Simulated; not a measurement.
Species: Tm2+. Configuration: [Xe] 4f13 (the NIST ground configuration). Method: scalar-relativistic Kohn-Sham, PBE, spin-unpolarised, spherical densities, finite nucleus; Fermi nuclear charge, rms radius 5.2256 fm; computed with a radial shooting solver on a logarithmic mesh with Libxc functionals.

Local quantities along the radius. ELF = 1/(1 + alpha^2) is the electron localisation function; alpha = (tau - tau_W)/tau_unif compares the Pauli kinetic energy density with that of the uniform gas; s = |grad rho|/(2 (3 pi^2)^(1/3) rho^(4/3)) is the reduced gradient; -r V(r) is the screened charge that the Kohn-Sham potential presents (atomic units); r v_xc is r times the local exchange-correlation potential (hartree bohr). tau is taken from the large components.

r (bohr),ELF,alpha,s,-r V(r),r v_xc
0.001336,0.999,0.02478,0.7516,68.50,-0.1420
0.001811,0.999,0.02693,0.6678,68.30,-0.1662
0.002454,0.999,0.03060,0.6114,68.03,-0.1985
0.003326,0.999,0.03677,0.5782,67.66,-0.2394
0.004507,0.998,0.04748,0.5659,67.18,-0.2885
0.006108,0.996,0.06716,0.5741,66.53,-0.3444
0.008213,0.989,0.1052,0.6024,65.70,-0.4017
0.01113,0.965,0.1911,0.6522,64.60,-0.4570
0.01508,0.862,0.4000,0.7097,63.18,-0.5002
0.02044,0.567,0.8740,0.7115,61.38,-0.5275
0.02771,0.335,1.409,0.5364,59.11,-0.5511
0.03755,0.438,1.132,0.3103,56.36,-0.6474
0.05089,0.693,0.6655,0.3048,53.05,-0.8043
0.06897,0.716,0.6304,0.4314,49.08,-0.8965
0.09347,0.433,1.144,0.4733,44.47,-0.8947
0.1267,0.398,1.230,0.2463,39.34,-0.9717
0.1717,0.700,0.6545,0.2802,33.86,-1.193
0.2327,0.617,0.7877,0.5214,28.14,-1.184
0.3153,0.245,1.758,0.3673,22.33,-1.029
0.4274,0.615,0.7908,0.1857,16.91,-1.327
0.5792,0.682,0.6833,0.4239,11.98,-1.408
0.785,0.401,1.222,0.5921,8.197,-1.218
1.055,0.389,1.252,0.5134,5.699,-1.140
1.43,0.579,0.8533,0.6728,4.088,-1.110
1.939,0.441,1.127,1.212,3.129,-0.8816
2.627,0.095,3.093,2.498,2.635,-0.5966
3.561,0.004,16.57,6.021,2.430,-0.4269
4.826,0.000,135.2,16.82,2.207,-0.2069
6.54,0.000,1275,59.57,2.072,-0.07234

On this mesh the ELF has minima near r = 0.028, 0.11, 0.32, 0.91 bohr, which separate the shells, and maxima near 0.059 (0.74), 0.20 (0.73), 0.50 (0.71), 1.4 (0.58).

The calculation behind this took 0.2 s of wall time on one thread (processor not recorded).
